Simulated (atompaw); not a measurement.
# Building the PAW (atompaw) potential for Sb (Z = 51) (LDA (PW92), scalar-relativistic).

Sb, PAW, made with atompaw 4.2.0.5 (LDA (PW92), scalar-relativistic). Core [Kr], reference 4d10 5s2 5p1.5 (charge +1.5). Waves: 5s (bound): rc 2.15 bohr; 5s channel at 2.95 Ry: rc 2.15 bohr; 5p (bound): rc 2.50 bohr; 5p channel at 4 Ry: rc 2.50 bohr; 4d (bound): rc 2.50 bohr; 4d channel at -3.15 Ry: rc 1.75 bohr. Local part: troulliermartins scheme with l = 3 at -0.5 Ry, radius 2.05 bohr. Core correction: smooth core density matched at 2.20 bohr. Augmentation charge: sinc compensation charge, radius 1.90 bohr; PAW radius 2.50 bohr; waves and projectors: custom rrkj vanderbiltortho.

Does the generator finish with these settings?

No. atompaw 4.2.0.5 stopped with "atompaw: The overlap operator has at least one negative eigenvalue!": the overlap operator built from these waves and projectors is not positive definite.

The atompaw run behind this lasted 3 s of wall time on one thread (processor not recorded).
